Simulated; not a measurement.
Species: Ir II. Configuration: [Xe] 4f14 5d7 6s1.

Calculated with a radial shooting solver on a logarithmic mesh with Libxc functionals: scalar-relativistic Kohn-Sham, SOGGA, spin-polarised, spherical densities, finite nucleus; open shells are filled with parallel spins first (spin-orbit coupling, left out, can overturn this in heavy ions); Fermi nuclear charge, rms radius 5.4032 fm.

Energy parts (hartree):
| part | energy |
|---|---|
| total | -17818.1833 |
| kinetic | 19799.4505 |
| electron-nucleus | -44190.0937 |
| Hartree | 6912.6967 |
| exchange-correlation | -340.2368 |

Orbitals (lengths in bohr, moments of r in powers of bohr; r(90%) holds 90 % of the orbital's charge):
orbital  occ.  eigenvalue (hartree)      <r^2>  r(90%)       <r^4>
1s up       1             -2795.920  0.0004198  0.0318   4.816e-07
1s down     1             -2795.920  0.0004198  0.0318   4.816e-07
2s up       1             -489.3912   0.006422   0.114  0.00007131
2s down     1             -489.3844   0.006422   0.114  0.00007131
2p up       3             -425.3854   0.005365   0.108  0.00005704
2p down     3             -425.3797   0.005365   0.108  0.00005704
3s up       1             -114.6839    0.04152   0.279    0.002595
3s down     1             -114.6808    0.04151   0.279    0.002595
3p up       3             -95.95863    0.04246   0.286    0.002825
3p down     3             -95.95535    0.04246   0.286    0.002825
3d up       5             -75.29910    0.03517   0.269    0.002174
3d down     5             -75.29400    0.03517   0.269    0.002174
4s up       1             -24.68778     0.2024   0.607     0.05928
4s down     1             -24.68077     0.2024   0.607     0.05927
4p up       3             -18.54301     0.2309   0.654     0.07915
4p down     3             -18.53619     0.2309   0.654     0.07909
4d up       5             -10.98616     0.2650   0.715      0.1122
4d down     5             -10.97810     0.2648   0.715      0.1119
5s up       1              -3.91997      1.078    1.40       1.699
5s down     1              -3.86863      1.069    1.40       1.668
4f up       7              -2.58688     0.3526   0.871      0.2686
4f down     7              -2.57433     0.3497   0.867      0.2619
5p up       3              -2.33883      1.463    1.65       3.266
5p down     3              -2.27323      1.446    1.64       3.185
5d up       5              -0.59418      3.285    2.59       19.96
6s up       1              -0.52475      7.964    3.87       96.99
5d down     2              -0.50809      3.319    2.61       21.14
6s down     0              -0.44599      8.579    4.05       115.2

The highest occupied level is 5d down at -13.826 eV. Summed over all electrons, <r^2> = 51.99 bohr^2, which gives a Langevin (diamagnetic) susceptibility term of -41.2 x 10^-6 cm^3/mol. The density falls to 0.001 e/bohr^3 at r = 4.06 bohr. Spin moment in Bohr magnetons: 4. For comparison, the ionisation energy in NIST's Atomic Spectra Database is 17.0 eV (semi-empirical). In exact Kohn-Sham theory the highest level is minus the ionisation energy, but local and semilocal functionals leave it too shallow, through self-interaction and a potential that decays too fast; potentials with the right tail come closer. The spin density at the nucleus is 125.9 e/bohr^3 (1s 0.3, 2s -1.2, 3s 0.1, 4s 1.3, 5s -14.8, 6s 140.3).

Timing: the calculation behind this needed 0.28 s of wall time on one thread (processor not recorded).
